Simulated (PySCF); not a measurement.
Predicted microwave data (wB97X-D/def2-SVPD in PySCF (dipole) on a GFN2-xTB geometry, gas phase) for one isomer of C5H10SSi:

| Quantity | Value |
| --- | --- |
| Rotational constants | A = 2085, B = 1576, C = 977.7 MHz |
| Dipole components | \|μa\| = 0.23 D, \|μb\| = 0.74 D, \|μc\| = 0.33 D |
| Inertial defect | -46.22 u·Å² |
| κ | 0.08 |

**Question.** Which structure is it? (One computed conformer of each.)
A. `[SiH3:1][S:2][C@H:3]1[CH2:4][C:5]12[CH2:6][CH2:7]2` with Si1–S2–C3–C4 -159°
B. `[CH2:1]=[CH:2][Si:3]1([S:4][CH3:5])[CH2:6][CH2:7]1` with C1–C2–Si3–S4 -1°, C2–Si3–S4–C5 168°

**Answer.** B. It is C=C[Si]1(SC)CC1, an asymmetric top, point group C1. The candidates at the same level (rigid rotor, commonest isotopes):

```csv
SMILES,A (MHz),B (MHz),C (MHz),μa (D),μb (D),μc (D),Δ (u·Å²),point group,rotor
[SiH3]S[C@H]1CC12CC2,2989,1189,975.0,1.01,1.05,0.83,-75.66,C1,asymmetric top
C=C[Si]1(SC)CC1,2085,1576,977.7,0.23,0.74,0.33,-46.22,C1,asymmetric top
```

`[SiH3]S[C@H]1CC12CC2` has A 43 % too high. No structure here is proved a minimum.

Timing: of two timed runs behind this (TDDFT wB97X-D/def2-SVPD; inputs of 17 atoms), the shorter took 98 s of wall time and the longer 1.9 min, on one thread of Arm Neoverse V1 or Intel Xeon at 2.5 GHz. The hosts were shared, so the times are rough.
